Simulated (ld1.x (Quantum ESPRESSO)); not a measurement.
Pseudopotential generation for Ti: TM, LDA (PZ), scalar-relativistic.

ld1.x (Quantum ESPRESSO) 7.5 input, shortened:

```
&input
   title='Ti', zed=22., rel=1, dft='PZ', iswitch=3,
   config='[Ar] 3d2 4s2 4p0'
 /
 &inputp
   pseudotype=2, tm=.true., lloc=1,
   nlcc=.false.
 /
3
4S  1  0   2.00   0.00  2.25  2.25  0.0
3D  3  2   2.00   0.00  1.50  1.50  0.0
4P  2  1   0.00   0.00  3.00  3.00  0.0
 &test
   configts(1)='3d2 4s2 4p0'
 /
```

All-electron outer shells of the reference configuration (LDA (PZ), scalar-relativistic, ld1.x):

```tsv
shell	level (eV)	outermost node (bohr)	outermost maximum (bohr)
3s	-62.26	0.40	0.87
3p	-38.78	0.37	0.90
4s	-4.60	1.25	2.88
3d	-4.46	–	0.97
4p	-1.54	1.39	3.80
```

**Question.** Does this generation succeed?

**Answer.** No. ld1.x (Quantum ESPRESSO) 7.5 stopped with "run_pseudo: Errors in PS-KS equation": the pseudo-atom solver did not find the valence states with the expected number of nodes, which is the usual sign of a ghost state.

The calculation behind this lasted 0.88 s of wall time on one thread (processor not recorded).
